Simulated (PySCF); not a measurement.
Telling isomers of C$_{7}$H$_{4}$FN apart by NMR

PySCF 2.14 calculation with GFN2-xTB geometry and PBE0/pcSseg-1 with gauge-including orbitals; one computed conformer, one averaged value for each set of equivalent atoms, no relativistic terms, no solvent.

Shifts are taken against calculated references (same method and geometry level): ¹H and ¹³C against TMS. Splittings of carbon signals by F and P are missing where no couplings were computed. Where no couplings were computed, multiplicities follow the n + 1 count of equivalent neighbours, and m marks all less simple cases (inequivalent or close neighbours, rings, F or P nearby). Shifts are as computed. Against solution values, carbons near 30 ppm lie about +3 ppm off and those near 130 ppm about +5 ppm (rms about the fit 2.1 ppm; single classes can miss by 10 ppm). Of 1328 compounds with measured shifts, 309 miss one by over three times the rms of a fit or turn the order of signals round; such compounds aren't used in these exercises. Signals without a measured value on file couldn't be tested in this way; 1H shifts scatter by 0.2 ppm about their fit, and single ones miss by 0.5 ppm.

(1) Tabulate the signals of `N#C/C=C1C=CC/1=C\F`, `N#CC1=C[C@H]2[C@@H]3[C@H]2[C@]13F` and their relative energies.

(2) What is the quickest way to tell N#C/C=C1C=CC/1=C\F from N#CC1=C[C@H]2[C@@H]3[C@H]2[C@]13F?

Results:

(1) 
```json
{"SMILES": "N#C/C=C1C=CC/1=C\\F", "carbon types": "3×C 4×CH", "δC": "166.5, 159.0, 148.8, 147.2, 128.7, 121.8, 86.4", "δH": "7.76 (m, 1H), 7.62 (m, 1H), 6.74 (d, 1H), 5.01 (s, 1H)", "E rel. (kcal/mol)": "0.0"}
{"SMILES": "N#CC1=C[C@H]2[C@@H]3[C@H]2[C@]13F", "carbon types": "3×C 4×CH", "δC": "158.9, 121.5, 117.7, 88.1, 56.0, 26.6", "δH": "6.85 (m, 1H), 4.38 (m, 2H), 1.59 (m, 1H)", "E rel. (kcal/mol)": "6.6"}
```

Energies are electronic energies at PBE0/pcSseg-1 on these geometries, without zero-point or thermal terms, each for the one conformer computed, which needn't be the lowest.

(2) Count the carbon signals: 7 against 6. The first has a fully substituted alkene carbon (C) at 166.5 ppm, the second a three-membered-ring carbon (CH) at 26.6 ppm. Their most deshielded carbons lie at 166.5 and 158.9 ppm. In the proton spectra the most deshielded non-exchanging signals are 7.76 (m, 1H) and 6.85 (m, 1H).

Timing: of two timed runs behind this (PBE0/pcSseg-1 NMR shielding; inputs of 13 atoms), the shorter needed 20 s of wall time and the longer 28 s, on one thread of AMD EPYC 7R43 or Arm Neoverse V1. The hosts were shared, so the times are rough.
